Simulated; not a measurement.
Values are calculated unless marked as measured or tabulated.
The polonium ion Po29+, 55 electrons, occupied as [Kr] 4d10 4f9.

Code: a radial shooting solver on a logarithmic mesh with Libxc functionals. Model: Dirac Kohn-Sham, LB94 model potential, spin-unpolarised, spherical densities, finite nucleus; open shells fill j = l - 1/2 first; Fermi nuclear charge, rms radius 5.5628 fm.

Energy parts (eV):
part                   energy
kinetic             700225.28
electron-nucleus  -1458238.31
Hartree             173851.04
(The LB94 potential has no energy functional, so no total or exchange-correlation energy is given.)

Orbitals (lengths in bohr, moments of r in powers of bohr):
orbital  occ.  eigenvalue (eV)       <r^4>  small-component weight
1s1/2       2        -94288.50   3.121e-07                1.03e-01
2s1/2       2        -17800.20  0.00004415                2.40e-02
2p1/2       2        -17170.02  0.00002578                2.41e-02
2p3/2       4        -14694.23  0.00004287                2.11e-02
3s1/2       2        -5035.232    0.001571                8.12e-03
3p1/2       2        -4745.680    0.001350                8.09e-03
3p3/2       4        -4187.523    0.001949                7.21e-03
3d3/2       4        -3708.705    0.001263                7.10e-03
3d5/2       6        -3590.475    0.001408                6.87e-03
4s1/2       2        -1837.978     0.03093                2.97e-03
4p1/2       2        -1710.557     0.03158                2.89e-03
4p3/2       4        -1563.088     0.04335                2.56e-03
4d3/2       4        -1354.118     0.04479                2.40e-03
4d5/2       6        -1325.250     0.04883                2.32e-03
4f5/2       6        -1057.131     0.04631                2.05e-03
4f7/2       3        -1049.519     0.04805                2.01e-03
5s1/2       0        -926.9197      0.3580                1.26e-03
5p1/2       0        -871.9311      0.3919                1.22e-03
5p3/2       0        -821.1930      0.4947                1.13e-03

The highest occupied level is 4f7/2 at -1049.5 eV. Summed over all electrons, <r^2> = 5.139 bohr^2, which gives a Langevin (diamagnetic) susceptibility term of -4.07 x 10^-6 cm^3/mol. For comparison, the ionisation energy in NIST's Atomic Spectra Database is 1060 eV (theoretical). In exact Kohn-Sham theory the highest level is minus the ionisation energy; the functional's error, spin-orbit coupling or QED terms that a run lacks, the filling of open shells and the uncertainty of a tabulated value can all part the two. The electron density at the nucleus is 3.214e+06 e/bohr^3. The density falls to 0.001 e/bohr^3 at r = 1.20 bohr.

Beside tabulated values, note that spin-unpolarised runs miss the spin-polarisation part of the exchange energy of open shells.

The calculation behind this needed 0.1 s of wall time on one thread (processor not recorded).
